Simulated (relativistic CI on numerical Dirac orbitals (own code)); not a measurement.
## What each ingredient does to the levels of Rn38+

Base calculation: Dirac-Coulomb-Breit CI, KLI orbitals optimised for each configuration, a model potential for QED, unscaled Slater integrals.

Configurations in the expansion (outside the closed core [Ar] 3d10): 4s2.4p6.4d10.4f2, 4s2.4p6.4d9.4f3, 4s2.4p6.4d10.4f.5s, 4s2.4p5.4d10.4f3, 4s2.4p6.4d10.4f.5p, 4s2.4p6.4d10.5s2, 4s.4p6.4d10.4f3, 4s2.4p6.4d10.5s.5p, 4s2.4p6.4d10.4f.5d, 4s2.4p6.4d9.4f2.5s, 4s2.4p6.4d10.5p2, 4s2.4p6.4d10.5s.5d, 4s2.4p6.4d10.4f.5f, 4s2.4p6.4d9.4f2.5p, 4s2.4p6.4d10.5p.5d, 4s2.4p6.4d10.4f.5g, 4s2.4p6.4d10.4f.6s, 4s2.4p6.4d10.5d2, 4s2.4p6.4d10.4f.6p, 4s2.4p5.4d10.4f2.5s, 4s2.4p6.4d10.4f.6d, 4s2.4p6.4d10.4f.6g, 4s2.4p6.4d10.4f.7s, 4s.4p6.4d10.4f.5s2, 4s.4p6.4d10.4f.5p2. Double excitations out of closed p, d and f shells are left out; levels of such configurations are missing from the list, as are those of other unlisted configurations, and high levels can miss mixing partners.

The lowest level and the first level of each name with at least 55 % of one term (blank where a level has no safe partner in the second run):

```tsv
Level	Base (cm⁻¹)	Shift (cm⁻¹)
4s2.4p6.4d10.4f2 3H_4	0	0
4s2.4p6.4d10.4f2 3F_2	30462	+1
4s2.4p6.4d10.4f2 3H_5	74399	0
4s2.4p6.4d10.4f2 3F_3	93264	+1
4s2.4p6.4d10.4f2 3P_0	114750	+3
4s2.4p6.4d10.4f2 3H_6	122918	0
4s2.4p6.4d10.4f2 3P_1	161254	+2
4s2.4p6.4d10.4f2 3F_4	173572	0
4s2.4p6.4d10.4f2 1I_6	183247	+1
4s2.4p6.4d10.4f2 1S_0	324097	+3
4s2.4p6.4d9.4f3 5G°_2	2079951	+1042
4s2.4p6.4d9.4f3 5D°_0	2146587	+1042
```

At this charge energies of transitions that change n are usually good to better than 1 %, and those within a shell (Δn = 0) to a few per cent. Terms inside the open d or f shell come out 10 to 20 % too wide with unscaled integrals.

(1) One thing was changed in a second run, which moved the levels as shown. Which?
A. Breit term removed
B. configuration mixing switched off
C. P86 correlation estimate
D. QED terms removed
E. one mean potential for all configurations

Answers

(1) C. P86 correlation estimate. A correlation estimate moves all levels of a configuration together before mixing; mixed levels move by a weighted share.

LS names give the leading component of a level, which can be under half, so a name can repeat, a term be missing and a line seem to break the LS rules.

Cost: of two timed runs behind this, the shorter took 5.1 s of wall time and the longer 5.2 s, on one thread of Arm Neoverse N1. The hosts were shared with other jobs, which can slow a run.
